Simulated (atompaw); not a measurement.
# Lu PAW (atompaw): all-electron and pseudo phase curves

atompaw 4.2.0.5 input, output lines left out:

```
Lu 71
LDA-PW scalarrelativistic loggrid 2001 logderivrange -6 5 276
6 6 5 4 0 0
6 1 0
5 2 1
0 0 0
c
c
c
c
v
v
c
c
c
v
v
c
c
v
v
3
2.80 2.40 2.65 1.90
n
n
y
2.9
n
y
3.7
n
custom rrkj gramschmidtortho gaussian
4 0.5 troulliermartins
1.90
2.10
1.45
2.80
2.45
2.80
0.70
0.70
```

The phase is arctan(r·u′/u) with u = r·R(r), unwrapped; energies in Ry, scanned from -6 to 5 Ry. A pole is an energy at which the radial function vanishes at the test radius. The pseudo phase is shifted by a multiple of π to meet the all-electron one at the reference energy, and phase errors are pseudo minus all-electron; the curves can meet again beyond the range given. Levels narrower than the energy grid can be missing from the lists of poles.

For each channel, where are the poles, and over which energies does the pseudopotential scatter like the atom?

```json
{"channel": "s", "radius (bohr)": "2.81", "reference energy (Ry)": "-0.35", "poles, all-electron": "-4.47, 2.12", "poles, pseudo": "-4.47, 1.96", "unbroken range about the reference energy with phases within 0.05 rad": "below 2.9", "phase error 1 Ry above the reference energy (rad)": "-0.005"}
{"channel": "p", "radius (bohr)": "2.81", "reference energy (Ry)": "-0.10", "poles, all-electron": "-2.23, 3.60", "poles, pseudo": "-2.23, 1.82", "unbroken range about the reference energy with phases within 0.05 rad": "below 0.5", "phase error 1 Ry above the reference energy (rad)": "-0.262"}
{"channel": "d", "radius (bohr)": "2.81", "reference energy (Ry)": "-0.14", "poles, all-electron": "0.60", "poles, pseudo": "0.57, 3.84", "unbroken range about the reference energy with phases within 0.05 rad": "below 3.2", "phase error 1 Ry above the reference energy (rad)": "-0.013"}
{"channel": "f", "radius (bohr)": "2.81", "reference energy (Ry)": "-0.72", "poles, all-electron": "-0.69, 3.66", "poles, pseudo": "-0.69, 3.66", "unbroken range about the reference energy with phases within 0.05 rad": "the whole range", "phase error 1 Ry above the reference energy (rad)": "-0.000"}
```

Phases in the s channel:

```csv
E (Ry),all-electron,pseudo
-6.00,1.409,1.409
-5.52,1.398,1.398
-5.04,1.381,1.381
-4.56,1.173,1.172
-4.08,-1.748,-1.748
-3.60,-1.775,-1.775
-3.12,-1.799,-1.800
-2.64,-1.829,-1.829
-2.16,-1.871,-1.871
-1.68,-1.935,-1.935
-1.20,-2.050,-2.051
-0.72,-2.316,-2.316
-0.24,-3.116,-3.116
0.24,-4.097,-4.100
0.72,-4.443,-4.448
1.20,-4.584,-4.592
1.68,-4.663,-4.675
2.16,-4.717,-4.736
2.64,-4.760,-4.795
3.12,-4.800,-4.870
3.60,-4.844,-5.025
4.08,-4.899,-5.899
4.56,-4.979,-7.497
```

The atompaw run behind this took 7.7 s of wall time on one thread (processor not recorded).
